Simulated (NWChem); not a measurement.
```csv
,SMILES,formula,geometry optimised at
A,N[Si](N)(Cl)Cl,SiN2H4Cl2,B3LYP/6-31G* (spherical d)
B,C1(OCCO1)=O,C3H4O3,B3LYP/6-31G* (spherical d)
C,C#CS(C)(=O)=O,C3H4O2S,B3LYP/6-31G* (spherical d)
D,[F][Y]([F])[F],YF3,PBE-D3(BJ)/def2-SVP
```

Question: Rank by dipole moment, lowest first, as NWChem gives it at LDA (Slater exchange, VWN5)/def2-SVP; def2 core potentials past Kr. Flexible species stand in one conformer each, which need not be the lowest.

Answer: D (1.15 D), A (2.51 D), C (4.18 D), B (5.22 D)
